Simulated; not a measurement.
A nudged elastic band was laid between two geometries of ClFH₄MgO (8 atoms, charge 0, multiplicity 1).

Computed with RKS B3LYP-D4/def2-mTZVP.

* movable images: 5
* climbing image: yes
* spring: 5.0 eV/Å²
* optimiser: quadratic models (default)
* start path: through a guess of the saddle point
* force threshold: 0.03 eV/Å
* iteration limit: 60
* end points: relaxed

Image 0:

```xyz
8
Properties=species:S:1:pos:R:3
Mg -0.222 -1.082 0.416
H -0.063 -1.667 2.006
Cl 0.153 -1.464 -1.840
H -1.274 1.136 -0.035
F -1.806 0.417 0.264
H 1.499 1.248 0.313
O 0.721 0.866 -0.117
H 0.993 0.546 -1.007
```

Image 6:

```xyz
8
Properties=species:S:1:pos:R:3
Mg -0.514 -0.629 -0.209
H 0.938 -1.070 1.684
Cl 0.380 -2.328 -1.338
H -0.385 1.800 -0.472
F -1.790 0.260 0.683
H 0.431 -0.630 2.011
O 0.312 1.175 -0.738
H 0.626 1.422 -1.620
```

**Question.** What changes between the two ends?

**Answer.** Bonds broken: Mg1–H2, H4–F5, H6–O7. Bonds formed: H2–H6, H4–O7. ClFH4MgO becomes ClFH2MgO + H2.

**Question.** What energy profile does the band end with?

**Answer.** The run converged. The highest image is number 2 of 0 to 6, 0.212 eV above the first end and 1.614 eV above the last; the last end lies 1.401 eV below the first. A vibrational analysis at the climbing image gives one clearly imaginary mode, 101i cm⁻¹: a first-order saddle point. The orbitals stay closed-shell, which can raise the energy where a bond breaks towards radicals; this wasn't checked here.

```json
{"image": "0", "path coordinate (Å)": "0.00", "energy (eV)": "0.000", "Mg1–H2 (Å)": "1.70", "H4–F5 (Å)": "0.94", "H6–O7 (Å)": "0.97"}
{"image": "1", "path coordinate (Å)": "1.17", "energy (eV)": "0.123", "Mg1–H2 (Å)": "1.72", "H4–F5 (Å)": "0.94", "H6–O7 (Å)": "0.97"}
{"image": "2", "path coordinate (Å)": "2.35", "energy (eV)": "0.212", "Mg1–H2 (Å)": "1.73", "H4–F5 (Å)": "0.96", "H6–O7 (Å)": "0.98"}
{"image": "3", "path coordinate (Å)": "3.71", "energy (eV)": "-0.041", "Mg1–H2 (Å)": "1.75", "H4–F5 (Å)": "1.04", "H6–O7 (Å)": "1.00"}
{"image": "4", "path coordinate (Å)": "5.07", "energy (eV)": "-0.677", "Mg1–H2 (Å)": "2.16", "H4–F5 (Å)": "1.67", "H6–O7 (Å)": "1.86"}
{"image": "5", "path coordinate (Å)": "6.44", "energy (eV)": "-1.320", "Mg1–H2 (Å)": "2.47", "H4–F5 (Å)": "1.94", "H6–O7 (Å)": "2.51"}
{"image": "6", "path coordinate (Å)": "7.80", "energy (eV)": "-1.401", "Mg1–H2 (Å)": "2.43", "H4–F5 (Å)": "2.38", "H6–O7 (Å)": "3.29"}
```

**Question.** What is the geometry of the highest image?

**Answer.** 
```xyz
8
Properties=species:S:1:pos:R:3
Mg -0.319 -1.299 -0.002
H 0.492 -1.084 1.515
Cl -0.503 -2.397 -1.937
H -1.008 0.999 -0.004
F -1.694 0.325 -0.036
H 1.046 0.721 0.847
O 0.663 1.088 0.025
H 1.323 1.647 -0.409
```

**Question.** What are the harmonic wavenumbers there?

**Answer.** 101i, 88, 106, 192, 256, 287, 335, 366, 445, 547, 659, 776, 949, 1520, 1642, 3444, 3608, 3826 cm⁻¹.

The band took 54 iterations and of the order of 16 core-minutes.

Time of the run: 8.4 min on 2 threads of Arm Neoverse V2, on a shared host, peak memory 0.19 GiB.
